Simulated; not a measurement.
Relaxed structures of CH₃BSSi, singlet (PBE0-D4/def2-TZVP; forces vanish, vibrations not checked; lower isomers may exist, and structures with a doubtful reference or unclear bonds are left out; Å). Program: an electronic-structure code. Basis: def2-TZVPP. Cores are frozen in the correlated methods.

**Question.** Rank them by CCSD(T) energy, lowest first, and give each one's height above the lowest. Links in brackets join atoms within 1.22 times the sum of their covalent radii (1.1 for two metals). (To be estimated.)
A.
CH₃BSSi ([CH]1[BH]2[S][SiH]12)
```
7
angstrom
B -0.8192 -0.0228 -0.8963
C -1.4537 0.0705 0.4588
Si 0.1533 -0.0084 1.0495
S 1.0400 -0.5828 -0.7253
H -1.2049 0.2777 -1.9828
H 0.8973 0.4275 2.2632
H -2.4326 0.3947 0.7718
```
B.
CH₃BSSi ([BH][C][SiH][SH])
```
7
angstrom
B -1.8640 0.2255 -1.0113
C -0.8226 0.1400 -0.1630
Si 0.4460 0.0454 0.9211
S 2.4390 -0.4201 0.4671
H -2.7735 0.3005 -1.7507
H 0.4000 0.2690 2.3817
H 2.1751 -0.5602 -0.8448
```
C.
CH₃BSSi ([BH][CH][SiH][S])
```
7
angstrom
B -1.5967 0.1276 -0.5948
C -0.3080 -0.3219 -0.7492
Si 0.5278 -0.0261 0.8366
S 2.3730 -0.4306 1.3023
H -2.6650 0.5438 -0.3416
H -0.4475 0.5992 1.7720
H 0.2475 -0.7745 -1.5586
```

**Answer.** The calculation gives: A (0.00 kcal/mol), C (14.20 kcal/mol), B (33.39 kcal/mol). Heights count from the lowest.

The T1 diagnostic stays at or below 0.018.

For scale, one of the runs: CCSD(T)/def2-TZVPP, 188 basis functions, launched by `dft run in.yaml --threads 2 --pin off --events-out ev --progress --plain --max-ram 4352MiB`. Hardware: 2 CPU threads of an Arm Neoverse V1, shared host. Wall time 46 s; peak host memory 1.8 GiB.
